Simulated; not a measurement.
The input (input.yaml):

```yaml
crystal:
  periodic: [false, false, false]
  atoms:
    - { symbol: W, position_ang: [0.0, 0.0, 0.0] }
    - { symbol: H, position_ang: [0.0, 0.0, 1.97] }
    - { symbol: F, position_ang: [1.85, 0.0, 0.0] }
    - { symbol: F, position_ang: [0.0, 1.85, 0.0] }
    - { symbol: F, position_ang: [-1.85, 0.0, 0.0] }
    - { symbol: F, position_ang: [0.0, -1.85, 0.0] }
    - { symbol: F, position_ang: [0.0, 0.0, -1.85] }
    - { symbol: F, position_ang: [0.0, 0.0, 3.19] }
magnetization:
  spin_polarized: true
  initial_magnetization: 1
basis:
  gaussian: { orbitals: def2-SVP }
hamiltonian:
  xc: hf
relax:
  f_tol: 0.15
  max_steps: 25
  restrain:
    - { distance: [1, 7], at: 0.92, k: 30.0 }
    - { distance: [0, 1], at: 2.92, k: 30.0 }
```

Launched with:

```bash
$ dft run input.yaml --threads 4 --pin off --max-ram 5120MiB --backend cpu --events-out ev --progress --plain --runs-dir out
```

Hardware: 4 threads of Arm Neoverse V1, on a shared host.

Problem. Roughly how long does this run take, and how much memory?

Solution. 80 s, with a peak of 0.43 GiB, for 20 ionic steps.
